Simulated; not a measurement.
Calculated with an electronic-structure code (gas phase, PBE0-D4/def2-TZVP geometries, no zero-point term in ΔE). CBS: MP2 limit from def2 TZ/QZ plus the TZ coupled-cluster correction, frozen cores. This one scheme is used for every species. Each species was taken in one conformer, which may not be the lowest.

`O=COC=O` + `CB(F)F` → `O=CCB(F)F` + `O=CO`  (formal exchange of groups at a C–O bond)

```csv
species,MP2/CBS(def2) energy (Eh)
`O=COC=O`,-302.75652
`CB(F)F`,-264.33259
`O=CCB(F)F`,-377.51995
`O=CO`,-189.57179
```

**Question.** Work out ΔE.

**Answer.** ΔE = (-377.51995) + (-189.57179) − (-302.75652) − (-264.33259) = -0.00263 Eh = -6.9 kJ/mol. CCSD(T)/CBS gives -7.0 kJ/mol.

Largest T1 diagnostic among the species: 0.017.

Wall-clock times of runs on species here: PBE0-D4/def2-TZVP vibrational analysis (3 runs), 33 to 88 s each. They ran on 2 to 4 threads of AMD EPYC or Arm Neoverse V1. Shared hosts; development build.
